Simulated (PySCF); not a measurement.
All values below come from PBE-D3(BJ)/def2-TZVP // B3LYP-D3(BJ)/def2-SVP (PySCF 2.14.0). Isolated molecules, 0 K electronic values unless said otherwise. One relaxed conformer stands for a flexible species; it need not be the lowest. 

Reference species (SMILES): `C[Si](C)(C)C` (neutral, multiplicity 1).

```json
{
 "HOMO": "-6.99 eV",
 "HOMO–LUMO gap": "7.09 eV"
}
```

Changed species: `CC[Si](C)(CC)CC` (3 of 4 CH3 replaced by C2H5; the reference has 0 of 4 CH3 replaced by C2H5).

Problem. Predict the effect on the HOMO and HOMO–LUMO gap.

Solution. the HOMO rises by 0.60 eV, to -6.39 eV; the HOMO–LUMO gap decreases by 0.60 eV, to 6.49 eV.
